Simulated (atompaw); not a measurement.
# How hard is this Pm PAW (atompaw) potential?

```
Element                 : promethium (Pm)
Generator               : atompaw 4.2.0.5
Type                    : PAW
Functional              : PBE
Relativity              : scalar-relativistic
Frozen core             : [Kr] 4d10 4f4
Valence charge          : 11
Reference configuration : 5s2 5p6 5d1 6s0 6p0 (charge +2)
Partial waves           : 5s (bound): rc 1.75 bohr; 6s (bound, empty): rc 3.00 bohr; 5p (bound): rc 2.70 bohr; 6p (bound, empty): rc 3.00 bohr; 5d (bound): rc 3.00 bohr; 5d channel at -0.55 Ry: rc 3.00 bohr
Local potential         : bessel scheme, radius 2.60 bohr
Core correction         : smooth core density matched at 2.35 bohr
Augmentation charge     : besselshape compensation charge, radius 2.25 bohr; PAW radius 3.00 bohr; waves and projectors: custom rrkj gramschmidtortho
```

The pseudo-atom Hamiltonian at the reference potential is diagonalised in spherical Bessel functions j_l(qr) that vanish at 20 bohr, with q² up to the cutoff. All-electron valence levels (Ry): 5s -4.3011, 6s -1.0595, 5p -2.8362, 6p -0.7661, 5d -1.1099.

Task: How do the lowest levels (Ry) of each channel move with the cutoff, and are there ghosts?

Result:

| cutoff (Ry) | s #1 | s #2 | p #1 | p #2 | p #3 | d #1 | f #1 | Σ f·Δε (mRy) |
| --- | --- | --- | --- | --- | --- | --- | --- | --- |
| 8 | -4.2612 | -1.0594 | -2.8160 | -0.7659 | -0.3448 | -1.1018 | -0.3246 | 209.2 |
| 10 | -4.2875 | -1.0595 | -2.8337 | -0.7660 | -0.3448 | -1.1087 | -0.3246 | 43.5 |
| 12 | -4.2964 | -1.0595 | -2.8358 | -0.7661 | -0.3448 | -1.1097 | -0.3246 | 12.4 |
| 15 | -4.2993 | -1.0595 | -2.8359 | -0.7661 | -0.3448 | -1.1097 | -0.3246 | 5.7 |
| 18 | -4.3007 | -1.0595 | -2.8361 | -0.7661 | -0.3448 | -1.1099 | -0.3246 | 1.6 |
| 21 | -4.3009 | -1.0595 | -2.8362 | -0.7661 | -0.3448 | -1.1099 | -0.3246 | 0.7 |
| 25 | -4.3009 | -1.0595 | -2.8362 | -0.7661 | -0.3448 | -1.1099 | -0.3246 | 0.5 |
| 30 | -4.3010 | -1.0595 | -2.8362 | -0.7661 | -0.3448 | -1.1099 | -0.3246 | 0.3 |
| 400 | -4.3011 | -1.0595 | -2.8362 | -0.7661 | -0.3448 | -1.1099 | -0.3246 | 0.0 |

Result: no extra level below or beside the all-electron valence levels (s, p, d, f tested); 10 mRy is reached at 15 Ry and 1 mRy at 21 Ry.

Run time: the atompaw run behind this took 7 s on one thread (processor not recorded).
